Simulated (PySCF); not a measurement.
Assigning NMR signals

Bonds: Zr1-C2 2.537 Å, Zr1-C4 2.508 Å, Zr1-C5 2.467 Å, Zr1-C6 2.474 Å, Zr1-C7 2.512 Å, Zr1-Cl12 2.353 Å, Zr1-Cl13 2.349 Å, Zr1-Cl14 2.350 Å, C2-F3 1.319 Å, C2-C4 1.410 Å, C2-C7 1.411 Å, C4-C5 1.420 Å, C5-C6 1.415 Å, C6-C7 1.419 Å. C4 carries H8; C5 carries H9; C6 carries H10; C7 carries H11.

Computational details: KT2/pcSseg-1 (def2-TZVP on Zr) with gauge-including orbitals, PBE0-D3(BJ)/def2-SVP structure, in PySCF 2.14 (averaged over atoms made equivalent by symmetry, fast rotation or ring inversion, no solvent model, scalar relativity only through the core potential, one conformer).

Referencing at the same level of theory: $^{13}$C (183.22 ppm) and $^{1}$H (31.18 ppm) against TMS.

Q: Assign these signals to the numbered atoms. $^{13}$C{$^{1}$H} NMR (computed): δ 152.3, 103.8, 98.5.

A: 
152.3 → C2, carbon bonded to 2 C, F, Zr
103.8 → C5/C6, carbon bonded to 2 C, Zr, H
98.5 → C4/C7, carbon bonded to 2 C, Zr, H

Q: Assign these signals to the numbered atoms. $^{1}$H NMR (600 MHz, computed): δ 6.19 (m, 2H), 5.99 (m, 2H).

A: 
6.19 → H8/H11, hydrogen on a carbon bonded to 2 C, Zr
5.99 → H9/H10, hydrogen on a carbon bonded to 2 C, Zr

Zr is described by an effective core potential, so it has no shielding of its own here; spin–orbit effects on the atoms bonded to it, which can be large, are absent, and the values of these neighbours are rough. Splittings by $^{19}$F in the carbon and heteronuclear signals aren't shown, as no couplings were computed. Shifts are as computed, not scaled to solution data. Of 1309 compounds with measured shifts, 239 miss one by over three times the rms of a fit or turn the order of signals round; such compounds aren't used in these exercises. The averaged Cl atoms aren't alike in the static structure (σ from 407 to 457 ppm); the average presumes fast exchange among these sites. Multiplicities follow the n + 1 count of equivalent neighbours, as no J values were calculated; m marks all less simple cases, F and P coupling included.

Time and hardware: the KT2/pcSseg-1 Zr:def2-TZVP NMR shielding run behind this (14 atoms in its input) needed 3.7 min on one thread of Intel Xeon at 2.5 GHz, with a peak memory of 1.3 GiB. The host was shared, so the time is rough.
